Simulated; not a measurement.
`BC(C)Br` + `N=CO` → `BN=CO` + `CCBr`  (ligand exchange at a B–C bond)

Computed with an electronic-structure code on PBE0-D4/def2-TZVP structures; ΔE is electronic, products minus reactants. CCSD(T)/CBS adds triple-zeta CCSD(T) − MP2 to the extrapolated MP2 energy (def2 sets, frozen cores). This one scheme is used for every species. DFT in def2-TZVPP. For Br outer-core shells are correlated without core-valence functions, which leaves a few kJ/mol of doubt a bond. Scalar relativity is left out up to krypton. One conformer a species, not always the lowest. Close contacts that the SMILES don't draw, and that count in the energies: Br···B 2.28 Å in `BC(C)Br`.

(1) Is it downhill or uphill in electronic energy at CCSD(T)/CBS, and by how much? (Best estimate.)

(2) What do these levels give: ωB97M-V, B2PLYP, PBE0, MP2/def2-TZVPP, SCS-MP2/def2-QZVPP, CCSD/CBS(def2)? (Best estimate.)

Largest T1 diagnostic among the species: 0.015.

Results:

(1) The program gave: Downhill: ΔE = -78.6 kJ/mol.

(2) Computed: ωB97M-V -83.4, B2PLYP -91.8, PBE0 -86.7, MP2/def2-TZVPP -78.2, SCS-MP2/def2-QZVPP -82.9, CCSD/CBS(def2) -81.9 kJ/mol.

In def2-TZVPP, CCSD(T) changes the Hartree–Fock value by +19.5 kJ/mol (the triples alone add +3.2 kJ/mol) and MP2 changes it by +20.3 kJ/mol. The D4 term adds +4.9 kJ/mol with B3LYP and +2.4 kJ/mol with PBE0; it sums over pairs of atoms, weighted by their polarisabilities, and B3LYP, whose exchange is more repulsive, gets the larger term.

B3LYP here is the variant with VWN-RPA as its local correlation; programs differ in this.

Wall-clock times of runs on species here (6 to 10 atoms): PBE0-D4/def2-TZVPP single point (4 runs), 0.85 to 3.5 s each on 2 to 4 threads; wB97M-V/def2-TZVPP single point (4 runs), 3.4 to 14 s each on 2 to 4 threads; CCSD(T)/def2-TZVPP single point (4 runs), 8 s to 2 min each on 2 to 4 threads; CCSD(T)/def2-QZVPP single point, 9.2 min on 2 threads. They ran on various Arm Neoverse processors (where recorded). Some hosts were shared with other jobs. The program was a development build.
